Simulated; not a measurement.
A set of 12 reactions (group exchange), with CCSD(T)/CBS values in kJ/mol:

```csv
reaction,ΔE
`C=[N][Al]1[CH2]C[O]1` + `C=C(F)OC` → `C[O][Al]1[CH2]C[O]1` + `C=NC(=C)F`,-91.4
`C[O][GeH2][Br]` + `[CH3][GeH]` → `C[CH2][GeH]` + `[OH][GeH2][Br]`,-54.1
`C[CH](F)[InH][F]` + `C=C` → `C=CC(C)F` + `[F][InH2]`,-16.0
`[SiH3]/C=[CH]/[GeH3]` + `CCl` → `[SiH3]/C=C\CCl` + GeH₄,18.8
`C=N[SiH](N)F` + `C/C(O)=C/CCl` → `C=N[SiH](F)CCl` + `C/C(O)=C/N`,93.7
`F[SiH2][SbH][SeH]` + CH₄ → `[CH3][SbH][SeH]` + `F[SiH3]`,49.7
`CB[Se]C` + `[Cl][SnH3]` → `C[Se][SnH2][Cl]` + `BC`,13.1
`C=[CH][GeH]([Cl])[Cl]` + `CCCNC` → `C[NH][GeH]([Cl])[Cl]` + `C=CCCC`,-55.9
`OCO[SiH2][SiH3]` + CH₄ → `C[SiH2]OCO` + SiH₄,-15.0
`[SiH3][SiH](Cl)Br` + BH₃ → `B[SiH](Cl)Br` + SiH₄,16.9
`OB(S)O[SiH3]` + `O[SiH2]O` → `O[SiH](O)[SiH3]` + `OB(O)S`,98.3
`CB[Se]C` + `CF` → `CB[Se]CF` + CH₄,-8.0
```

Program: an electronic-structure code. Geometries: PBE0-D4/def2-TZVP. ΔE: electronic, gas phase. CBS: MP2 limit from def2 TZ/QZ plus the TZ coupled-cluster correction, frozen cores. This one scheme is used for every species. Double bonds are as drawn, so ΔE can hold a change between cis and trans. DFT in def2-TZVPP. B3LYP here is the variant with VWN-RPA as its local correlation; programs differ in this. Elements past krypton have def2 core potentials. For Br, Ge, In, Sb, Se, Sn outer-core shells are correlated without core-valence functions, which leaves a few kJ/mol of doubt a bond. Scalar relativity is left out up to krypton. One conformer a species, not always the lowest. Close contacts that the SMILES don't draw, and that count in the energies: Br···B 2.50 Å in `B[SiH](Cl)Br`.

Give the mean, mean absolute and largest difference (level minus CCSD(T)/CBS, kJ/mol) for: PBE-D4, PBE0-D4, ωB97X-V, B2PLYP, PBE, B3LYP, MP2/def2-TZVPP, SCS-MP2/def2-TZVPP, CCSD/def2-TZVPP, CCSD(T)/def2-TZVPP, MP2/def2-QZVPP, HF/CBS(def2), MP2/CBS(def2), CCSD/CBS(def2). (An estimate is asked.)

Computed: 
```tsv
level	mean	mean absolute	largest
PBE-D4	-1.9	9.9	-27.1
PBE0-D4	-1.2	7.3	-18.7
ωB97X-V	-0.2	4.4	-9.2
B2PLYP	0.2	2.2	5.0
PBE	-2.0	9.8	-27.7
B3LYP	0.2	3.0	7.9
MP2/def2-TZVPP	-0.3	3.4	8.0
SCS-MP2/def2-TZVPP	0.4	4.0	11.2
CCSD/def2-TZVPP	0.6	3.1	9.5
CCSD(T)/def2-TZVPP	0.0	2.9	11.9
MP2/def2-QZVPP	-0.3	2.7	9.3
HF/CBS(def2)	2.9	11.7	26.8
MP2/CBS(def2)	-0.3	3.0	8.8
CCSD/CBS(def2)	0.5	1.7	5.0
```

The largest T1 diagnostic in the set is 0.016, for `[F][InH2]` (customary mark 0.02).

CCSD(T)/CBS is a level of theory with its own doubt, and the functionals carry their triple-zeta basis error, so these figures describe this set and don't rank the functionals.

Wall times of runs on species here (4 to 16 atoms): PBE-D4/def2-TZVPP single point (44 runs), 0.3 to 17 s each on 2 to 4 threads, plus one NVIDIA H100 GPU for one of the runs; wB97X-V/def2-TZVPP single point (44 runs), 0.75 to 27 s each on 2 to 4 threads, plus one NVIDIA H100 GPU for one of the runs; PBE0-D4/def2-TZVP relaxation (44 runs), 0.85 to 91 s each on 2 to 4 threads, plus one NVIDIA H100 GPU for 3 of the runs; PBE0-D4/def2-TZVP vibrational analysis (38 runs), 1.7 s to 6 min each on 2 to 4 threads, plus one NVIDIA H100 GPU for one of the runs. They ran on various AMD EPYC, Arm Neoverse and Intel Xeon processors (where recorded). Some hosts and some GPUs were shared, and the program was a development build.
